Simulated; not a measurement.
`B[SiH](C)OC` → `BC` + `CO[SiH]`  (silylene formation by 1,1-elimination)

Computed with an electronic-structure code on PBE0-D4/def2-TZVP structures; ΔE is electronic, products minus reactants. CCSD(T)/CBS is the MP2 limit (def2-TZVPP, def2-QZVPP) plus CCSD(T) − MP2 in def2-TZVPP, frozen cores. This one scheme is used for every species. Functionals use def2-TZVPP. HSE06 is defined as in plane-wave codes. Each species was taken in one conformer, which may not be the lowest.

| level | ΔE (kJ/mol) |
| --- | --- |
| r2SCAN-D4 | 162.9 |
| CAM-B3LYP-D4 | 145.9 |
| HSE06 | 150.8 |
| HF/def2-QZVPP | 137.2 |

Task: What does CCSD(T)/CBS give? (Estimate.)

Result: The calculation gave: +150.9 kJ/mol. The listed levels differ from it by 12.0, -5.0, -0.1, -13.7 kJ/mol.

Largest T1 diagnostic among the species: 0.015.

From PBE to PBE0 (25 % exact exchange), in def2-TZVPP and without D4, ΔE moves by +14.6 kJ/mol. In def2-TZVPP, CCSD(T) changes the Hartree–Fock value by +7.7 kJ/mol (the triples alone add +1.2 kJ/mol) and MP2 changes it by +18.0 kJ/mol. Leaving LDA and LC-ωPBE aside and taking each functional with its dispersion term where it has one, the values, not all of them listed here, spread over 42.3 kJ/mol, from BLYP-D4 to r2SCAN0-D4. LDA lies +26.2 kJ/mol from PBE without D4.

CCSD(T)/CBS has its own doubt, a few kJ/mol and more with outer-core shells, so smaller differences from it don't rank the levels.

Wall-clock times of runs on species here (7 to 14 atoms): PBE0-D4/def2-TZVPP single point (3 runs), 1.3 to 3.4 s each; PBE0-D4/def2-TZVP vibrational analysis (3 runs), 38 s to 3.4 min each. They ran on 2 to 4 threads of Arm Neoverse V2 (where recorded). Some hosts were shared, so the times are rough. The program was a development build.
